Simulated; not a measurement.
Reactions of CdH2O2 (`[OH][Cd][OH]`).

Calculated with an electronic-structure code (gas phase, PBE0-D4/def2-TZVP geometries, no zero-point term in ΔE). CCSD(T)/CBS is the MP2 limit (def2-TZVPP, def2-QZVPP) plus CCSD(T) − MP2 in def2-TZVPP, frozen cores. This one scheme is used for every species, atoms too. Functionals use def2-TZVPP. No spin–orbit coupling; open shells (•) take unrestricted orbitals. Spin–orbit coupling would lower the free atoms: a little for O. def2 core potentials past Kr. For Br, Cd outer-core shells are correlated without core-valence functions, so the limit isn't a true one: a few kJ/mol of doubt a bond, and 10 to 20 or more in all where bonds break to atoms. Scalar relativity is left out up to krypton. One conformer a species, not always the lowest.

```json
{"reaction": "`[OH][Cd][OH]` + CH₃OH → `C[O][Cd][OH]` + H₂O", "PBE0-D4 (kcal/mol)": "1.7"}
{"reaction": "`[OH][Cd][OH]` + NH₃ → `[NH2][Cd][OH]` + H₂O", "PBE0-D4 (kcal/mol)": "2.7"}
{"reaction": "`[OH][Cd][OH]` + H₂S → `[OH][Cd][SH]` + H₂O", "PBE0-D4 (kcal/mol)": "-22.9"}
{"reaction": "`[OH][Cd][OH]` + H–F → `[OH][Cd][F]` + H₂O", "PBE0-D4 (kcal/mol)": "-7.4"}
{"reaction": "`[OH][Cd][OH]` + CH₃SH → `C[S][Cd][OH]` + H₂O", "PBE0-D4 (kcal/mol)": "-19.8"}
{"reaction": "`[OH][Cd][OH]` + HCl → `[OH][Cd][Cl]` + H₂O", "PBE0-D4 (kcal/mol)": "-28.8"}
{"reaction": "`[OH][Cd][OH]` → Cd (atom) + 2 H• + 2 O•", "PBE0-D4 (kcal/mol)": "320.9"}
{"reaction": "`[OH][Cd][OH]` + HBr → `[OH][Cd][Br]` + H₂O", "PBE0-D4 (kcal/mol)": "-34.7"}
{"reaction": "`[OH][Cd][OH]` + `O[SiH3]` → `[OH][Cd][O][SiH3]` + H₂O", "PBE0-D4 (kcal/mol)": "-5.3"}
```

(1) Give the CCSD(T)/CBS values in the same order. (Estimate.)

Largest T1 diagnostic: 0.017, for `[OH][Cd][F]`.

Results:

(1) The program gave: 1.8, 2.8, -22.0, -6.8, -19.0, -28.3, 332.2, -34.3, -5.8 kcal/mol.

Wall times of runs on species here (2 to 8 atoms): PBE0-D4/def2-TZVPP single point (18 runs), 0.15 to 2.8 s each on 2 to 4 threads; MP2/def2-QZVPP single point (9 runs), 1.9 to 15 s each on 2 to 4 threads; CCSD(T)/def2-QZVPP single point (9 runs), 0.75 to 87 s each on 2 to 4 threads, plus one NVIDIA H100 GPU for one of the runs; PBE0-D4/def2-TZVP vibrational analysis (18 runs), 0.8 to 90 s each on 2 to 4 threads. They ran on various AMD EPYC, Arm Neoverse and Intel Xeon processors (where recorded). Some hosts and some GPUs were shared, so the times are rough. The program was a development build.
